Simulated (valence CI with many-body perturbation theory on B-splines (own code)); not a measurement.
Values are calculated unless marked as measured or tabulated.
Db73+: input, log and results

Level of theory: configuration interaction combined with many-body perturbation theory (CI+MBPT): four valence electrons over a frozen Dirac-Fock core [Ar] 3d10, a basis of 11 s, 11 p, 9 d, 7 f, 5 g, 2 h, 1 i functions for each j, with the one-electron correlation potential Σ1 (screened to all orders), the two-electron term Σ2, the three-electron term Σ3, Breit, model QED; selected single and double excitations, second order for the rest (own B-spline code, finite nucleus).

Command, and the settings that its task file holds:

```sh
python run_cv.py task.json out
```

```
atom Db  Z=105  mass_number=268  rms_radius_fm=5.9599
core [Ar] 3d10
valence 4s2 4p2
avg = 1
basis = L
breit = 1
cap = 40000
capref = 1200
cscale = 1
de = 0.0
dress = 0
eps = 2e-08
h = 0.27
hh = 1
l2 = 3
lcore = 6
maxit = 60
n2 = 5
natural = 1
nlev = 60
nno = [7, 7, 6, 5, 4, 2, 1]
nroot = 26
nsp = [4, 4, 3, 2, 1, 0, 0]
pt2 = 1
qed = 1
rpa = 1
s1 = 1
s2 = 1
s3 = 1
screen = 1
tol = 2e-05
```

**Question.** Roughly how long does this run take on one core of Arm Neoverse V1, and how much memory?

**Answer.** 3.6 min on 1 thread of Arm Neoverse V1, with other jobs on the host, peak memory 1.1 GiB.

Log. The first blocks belong to the next ion, which gives the ionisation energy. Fields: 2J, parity (1 odd), roots, reference size, generating configurations, candidates as configurations/state functions, variational space P, stored matrix elements, Davidson steps; e2 is the range of second-order energies in hartree. The first line gives the box (bohr), its intervals, the orbitals and the steps of their self-consistent field. Window is the range of levels sought, series limit the energy at which the first omitted orbital would enter, core excitation an estimate of the first excitation out of the core, left out the lowest levels not solved, and shifts from estimates the range by which levels moved from their first estimate, all in cm⁻¹.

```
rmax 2.0 intervals 55 orbitals 81 references ['4s2 4p2', '4s2 4p 4d', '4s 4p3', '4s2 4p 4f', '4s2 4d2'] scf 3 t 1.6
2J=1 par=1 roots 2 ref 23 generators 3 cand 4046/5980 P 1678/2505 nnz 1.2e+06 it 5
2J=1 par=1 roots 2 ref 23 generators 7 cand 4829/7475 P 2152/3241 nnz 1.9e+06 it 4
   second order: generators 9 cand 4355/6739 e2 -0.00001 -0.00000
reference levels 698, estimated 325, window 15257537 1/cm; series limit 33257790, core excitation 29286863
2J=0 par=0 roots 8 ref 34 generators 13 cand 22625/41453 P 5131/8000 nnz 4.2e+06 it 6
2J=0 par=0 roots 8 ref 34 generators 24 cand 26128/52708 P 9489/16030 nnz 1.5e+07 it 6
   second order: generators 29 cand 23028/47964 e2 -0.00004 -0.00000
2J=2 par=0 roots 10 ref 70 generators 10 cand 26087/124181 P 2502/8000 nnz 5.9e+06 it 5
2J=2 par=0 roots 10 ref 70 generators 23 cand 32982/170098 P 9315/36679 nnz 9e+07 it 8
   second order: generators 29 cand 26169/141419 e2 -0.00013 -0.00002
2J=4 par=0 roots 16 ref 106 generators 19 cand 32241/205980 P 2468/7997 nnz 5.9e+06 it 7
2J=4 par=0 roots 16 ref 106 generators 37 cand 35151/242824 P 9196/40000 nnz 9.6e+07 it 10
   second order: generators 42 cand 32661/251983 e2 -0.00072 -0.00010
2J=4 par=1 roots 10 ref 58 generators 13 cand 23687/132354 P 2377/7992 nnz 6e+06 it 7
2J=4 par=1 roots 10 ref 58 generators 27 cand 33699/227763 P 9450/39997 nnz 9.9e+07 it 7
   second order: generators 38 cand 32191/239621 e2 -0.00014 -0.00004
2J=2 par=1 roots 8 ref 46 generators 13 cand 26147/116205 P 2899/7997 nnz 5.7e+06 it 5
2J=2 par=1 roots 8 ref 46 generators 27 cand 31320/153664 P 9259/31231 nnz 6.4e+07 it 5
   second order: generators 34 cand 26441/137845 e2 -0.00009 -0.00002
2J=6 par=1 roots 8 ref 53 generators 13 cand 29730/201579 P 2570/7999 nnz 5.5e+06 it 5
2J=6 par=1 roots 8 ref 53 generators 28 cand 33863/259078 P 9252/39998 nnz 9.2e+07 it 5
   second order: generators 39 cand 36743/315634 e2 -0.00022 -0.00012
2J=6 par=0 roots 12 ref 96 generators 11 cand 26821/179152 P 2097/7998 nnz 6.2e+06 it 9
2J=6 par=0 roots 12 ref 96 generators 26 cand 34144/269805 P 7822/39992 nnz 9.9e+07 it 10
   second order: generators 33 cand 34024/295276 e2 -0.00047 -0.00022
2J=8 par=0 roots 7 ref 82 generators 10 cand 27419/184521 P 2362/8000 nnz 5.9e+06 it 5
2J=8 par=0 roots 7 ref 82 generators 21 cand 31619/262480 P 8038/39996 nnz 1e+08 it 8
   second order: generators 32 cand 34328/308126 e2 -0.00036 -0.00012
2J=0 par=1 roots 4 ref 17 generators 8 cand 18838/32332 P 5073/7999 nnz 5e+06 it 5
2J=0 par=1 roots 4 ref 17 generators 13 cand 19672/38189 P 6872/10978 nnz 8.5e+06 it 5
   second order: generators 20 cand 21573/41504 e2 -0.00004 -0.00001
2J=8 par=1 roots 3 ref 37 generators 7 cand 24615/168210 P 2052/7994 nnz 6.2e+06 it 5
2J=8 par=1 roots 3 ref 37 generators 11 cand 28848/203022 P 6623/30693 nnz 7.2e+07 it 5
   second order: generators 22 cand 31342/260118 e2 -0.00021 -0.00006
2J=10 par=0 roots 2 ref 47 generators 3 cand 13225/82097 P 2162/8000 nnz 7e+06 it 5
2J=10 par=0 roots 2 ref 47 generators 8 cand 21056/158896 P 5164/24655 nnz 5.7e+07 it 5
   second order: generators 15 cand 27498/217859 e2 -0.00010 -0.00008
left out: unestimated 19843425, estimated 16144090, shifts from estimates -11 to 104
operators 2.7
```

The Davidson iterations converged.

The last digits are not significant, and no measured levels were compared; by estimate large intervals hold to a few tenths of a per cent, small ones and those within an open d or f shell to about a per cent.

```yaml
Valence_energy: -958.6634 hartree
Ionisation_energy: "6280.8 eV (NIST: 6280 ± 90 eV (theoretical))"
Reference_configurations_for_the_orbitals: 4s2 4p2, 4s2 4p 4d, 4s 4p3, 4s2 4p 4f, 4s2 4d2
Radial_orbitals: 81
Box_radius: 2.018 bohr
Largest_variational_space: 40000
Lowest_levels: (4s^2 4p1/2^2) J=0 0.00, (4s^2 4p1/2 4p3/2) J=1 5210.5, (4s^2 4p1/2 4p3/2) J=2 5263.4, (4s 4p1/2^2 4p3/2) J=2 6734.7, (4s 4p1/2^2 4p3/2) J=1 6918.5, (4s^2 4p1/2 4d3/2) J=2 7365.7, (4s^2 4p1/2 4d3/2) J=1 7626.7, (4s^2 4p1/2 4d5/2) J=2 8498.3, (4s^2 4p1/2 4d5/2) J=3 8515.6, (4s 4p1/2^2 4d3/2) J=1 8906.8, (4s 4p1/2^2 4d3/2) J=2 8962.6, (4s 4p1/2^2 4d5/2) J=3 10004, (4s 4p1/2^2 4d5/2) J=2 10112, (4s^2 4p3/2^2) J=2 10515 × 10³ cm⁻¹
```

Levels are named by their leading jj configuration (3d3/2^4 stands for four electrons in 3d with j = 3/2), which in mixed levels can hold well under half, so a name can repeat and another be missing.
